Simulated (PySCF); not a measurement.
# Ionisation energy of At⁴⁵⁺ by level of theory

At⁴⁵⁺ [Kr] 4d4 [4d3/2^4, M_J = 0] → At⁴⁶⁺ [Kr] 4d3 [4d3/2^3, M_J = 3/2], as a difference of total energies. All numbers are calculated (PySCF 2.14, the two-component X2C-1e Hamiltonian, in an uncontracted even-tempered set (16 s from 6 bohr⁻², ratio 2.8; 14 p from 7.8 bohr⁻², ratio 2.8; 9 d from 7.8 bohr⁻², ratio 2.8; 3 f from 30 bohr⁻², ratio 3)). Correlated levels: [Ar] 3d10 frozen; the 90 highest virtual spinors dropped. "Screened" scales the spin-orbit matrix elements by Boettger's factors to mimic the two-electron term; Breit and QED terms are absent.

| method | ionisation energy (eV) |
| --- | --- |
| GHF (spin-free) | 2356.3 |
| GMP2 (spin-free) | 2356.3 |
| GHF (screened spin-orbit) | 2374.8 |
| GMP2 (screened spin-orbit) | 2375.3 |

Breit and QED terms and the two-electron picture change are absent.

The spin-free rows relax to the high-spin LS determinant and lack the spin-orbit shift.

The labels give the starting determinants; with spin-orbit coupling the two ends relaxed to ⟨J²⟩ = 0.00, ⟨L²⟩ = 2.55, ⟨S²⟩ = 2.55 and ⟨J²⟩ = 3.76, ⟨L²⟩ = 7.68, ⟨S²⟩ = 2.17.

For comparison: 2373 ± 4 eV (theoretical estimate listed by NIST; NIST Atomic Spectra Database, ionization energies).
